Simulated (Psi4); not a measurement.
CH, charge +1, singlet, at a GFN2-xTB geometry (a state made from the parent by changing its charge). Base run: M06-2X/def2-TZVPD (Psi4).

Input for Psi4:
```
memory 2 GB

molecule mol {
1 1
C    -0.000000   -0.000000   -0.171462
H     0.000000    0.000000    1.028772
}

set {
  basis def2-tzvpd
  reference rks
}

energy('m06-2x')
print_variables()
```

Each row names what was changed in the base input (with any setting that the change needs).

```
change                                                   ΔE vs base (µEh)  basis functions  orbitals kept  SCF cycles
-------------------------------------------------------  ----------------  ---------------  -------------  ----------
base                                                                  0.0               46             46           7
puream = off                                                         -529               52             52           7
s_orthogonalization = partialcholesky                                 0.0               46             46           7
s_orthogonalization = symmetric                                       0.0               46             46           7
s_tolerance = 1e-3 (with s_orthogonalization canonical)              25.1               46             45           7
s_tolerance = 1e-6 (with s_orthogonalization canonical)               0.0               46             46           7
s_tolerance = 1e-4 (with s_orthogonalization canonical)               0.0               46             46           7
s_tolerance = 1e-2 (with s_orthogonalization canonical)              1169               46             44           7
s_tolerance = 1e-5 (with s_orthogonalization canonical)               0.0               46             46           7
```
